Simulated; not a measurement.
Program: an electronic-structure code. Geometries: PBE0-D4/def2-TZVP. ΔE: electronic, gas phase. CCSD(T)/CBS is the MP2 limit (def2-TZVPP, def2-QZVPP) plus CCSD(T) − MP2 in def2-TZVPP, frozen cores. DFT in def2-TZVPP. def2 core potentials past Kr. For I outer-core shells are correlated without core-valence functions, which leaves a few kJ/mol of doubt a bond. Scalar relativity is left out up to krypton.

Consider the formal exchange of groups at the Si–C bond: `[SiH3]/C=C/I` + `F[CH2][ZnH]` → `F[CH]([SiH3])[ZnH]` + `C=CI`.

`[SiH3]/C=C/I`:

```xyz
9

Si   -0.328   -1.078   -0.816
C     0.424    0.488   -0.142
C     0.096    0.937    1.060
I     0.868    2.673    1.918
H    -1.263   -1.631    0.197
H    -1.064   -0.798   -2.077
H     0.735   -2.076   -1.113
H     1.141    1.041   -0.743
H    -0.610    0.443    1.717
```

`F[CH2][ZnH]`:

```xyz
6

F     1.677    0.079   -0.340
C     0.323   -0.190   -0.590
Zn   -0.736    0.298    1.000
H     0.242   -1.252   -0.844
H     0.036    0.377   -1.482
H    -1.541    0.688    2.256
```

`F[CH]([SiH3])[ZnH]`:

```xyz
9

F    -1.944    0.176    0.113
C    -0.570    0.485    0.262
Si    0.419   -1.084    0.553
Zn    0.002    1.497   -1.336
H    -0.480    1.130    1.146
H     0.358   -1.973   -0.639
H     1.834   -0.655    0.754
H    -0.037   -1.854    1.742
H     0.417    2.279   -2.596
```

`C=CI`:

Cartesian coordinates in Å:
```
C -0.023 0.700 -0.335
C -0.165 -0.420 0.350
I 1.085 -2.066 0.138
H 0.764 0.845 -1.065
H -0.716 1.519 -0.170
H -0.946 -0.578 1.082
```

```tsv
level	ΔE (kcal/mol)
PBE-D4	2.7
ωB97X-V	2.6
CCSD/def2-TZVPP	3.2
CCSD(T)/def2-TZVPP	3.1
```

**Question.** What does CCSD(T)/CBS give? (Estimate.)

**Answer.** The program gave: +3.0 kcal/mol. The listed levels differ from it by -0.3, -0.4, 0.2, 0.1 kcal/mol.

Largest T1 diagnostic among the species: 0.015.

Wall times of runs on species here (6 to 9 atoms): PBE-D4/def2-TZVPP single point (4 runs), 1.2 to 3.1 s each; wB97X-V/def2-TZVPP single point (4 runs), 3.4 to 7 s each; PBE0-D4/def2-TZVP relaxation (4 runs), 9.5 to 21 s each; PBE0-D4/def2-TZVP vibrational analysis (3 runs), 34 s to 2.2 min each. They ran on 2 to 4 threads of various Arm Neoverse and Intel Xeon processors (where recorded). Some hosts were shared, and the program was a development build.
